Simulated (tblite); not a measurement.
Compound: C₄H₆ClNO (charge +1 and doublet state).
Cartesian coordinates in Å at the GFN2-xTB level; atoms count from 1:
```xyz
13
C4H6ClNO angstrom
N     -2.0767   -0.9194   -0.8852
C     -0.9138   -0.3192   -0.7094
O     -0.2998    0.2242   -1.6367
C     -0.3558   -0.3225    0.6706
C      0.8285    0.2265    0.9295
C      1.6390    0.9396   -0.0847
Cl     3.2514    0.3144   -0.3239
H     -2.4921   -0.9338   -1.8082
H     -2.5827   -1.3531   -0.1283
H     -0.9506   -0.7975    1.4347
H      1.2478    0.1552    1.9280
H      1.0293    0.7615   -1.0620
H      1.6712    2.0246    0.0573
```

Calculated harmonic vibrations of the isolated species, GFN2-xTB (tblite), most abundant isotopes, no scaling. The method is semi-empirical: single wavenumbers can be off by several per cent or more. One conformer, not necessarily the lowest. Open shells enter through the occupations alone, without spin polarisation, and single modes of such species can be off by tens of per cent.

Harmonic wavenumbers (cm⁻¹): 53.6, 126.9, 188.6, 295.7, 341.3, 406.9, 523.4, 528.9, 616.9, 640.3, 652.4, 734.2, 822.1, 863.0, 873.7, 890.9, 1011.8, 1023.6, 1053.1, 1154.4, 1161.0, 1250.4, 1251.9, 1335.7, 1426.6, 1611.9, 1649.1, 2076.9, 2918.6, 3012.3, 3103.1, 3410.1, 3479.7.

A = 5749, B = 1066, C = 956.2 MHz; mass 119.014 u (most abundant isotopes); point group C1, symmetry number 1; spin multiplicity 2.

Problem. Zero-point energy?

Solution. ½Σν̃ = 20244 cm⁻¹ = 242.18 kJ/mol.

Problem. What is S at 298.15 K and 1 bar for an ideal gas of classical rigid rotors and harmonic oscillators?

Solution. Translation 168.46, rotation 118.81, vibration 72.19, spin (R ln 2) 5.76: S = 365.2 J/(mol K).

Problem. And Cp and H(298.15 K) − H(0)?

Solution. Cp = 120.74 J/(mol K), of which vibrations give 87.48 (their classical limit is 33 R = 274.4); H(298.15 K) − H(0) = 21.89 kJ/mol without the zero-point energy, 11.98 from vibrations.

Problem. How do the functions run with temperature in this model?

Solution. 
| T (K) | S (J/(mol K)) | Cp (J/(mol K)) | H − H(0) (kJ/mol) | G − H(0) (kJ/mol) | ln q(vib) |
| --- | --- | --- | --- | --- | --- |
| 150 | 301.1 | 71.8 | 7.66 | -37.51 | 1.58 |
| 250 | 345.4 | 104.7 | 16.46 | -69.89 | 3.08 |
| 400 | 405.1 | 151.2 | 35.79 | -126.25 | 5.54 |
| 600 | 475.3 | 194.6 | 70.71 | -214.47 | 8.95 |
| 900 | 562.2 | 232.9 | 135.38 | -370.59 | 13.86 |

q(vib) and H(0) count from the zero-point level.

Problem. What must be added to the electronic energy to get the Gibbs energy at 298.15 K and 1 bar?

Solution. ZPE + [H(298.15 K) − H(0)] − T·S = 242.18 + 21.89 − 108.89 = 155.18 kJ/mol.

Problem. Which modes carry the vibrational entropy at 298.15 K?

Solution. 53.6 cm⁻¹: 19.58; 126.9 cm⁻¹: 12.52; 188.6 cm⁻¹: 9.38; 295.7 cm⁻¹: 6.03; 341.3 cm⁻¹: 5.05; 406.9 cm⁻¹: 3.92 J/(mol K); the other 27 give 15.71 together.

Problem. Blend soft modes into free rotors: weight 1/[1 + (100 cm⁻¹/ν̃)⁴] for the oscillator and the rest for a rotor with moment μB/(μ + B), μ = h/(8π²ν), B = 10⁻⁴⁴ kg m². What vibrational entropy results?

Solution. 67.14 J/(mol K) in place of 72.19, which changes −T·S at 298.15 K by +1.50 kJ/mol.

Hindered rotation and anharmonicity are outside this model. Other conformers, if any are populated, would add a mixing term that is left out. The structure is chiral; the term R ln 2 for an equal mix with its mirror image is left out.

Hardware: one thread of an Arm Neoverse V1, on a shared host. Cost: 0.35 s. This covers the Hessian and the dipole derivatives.
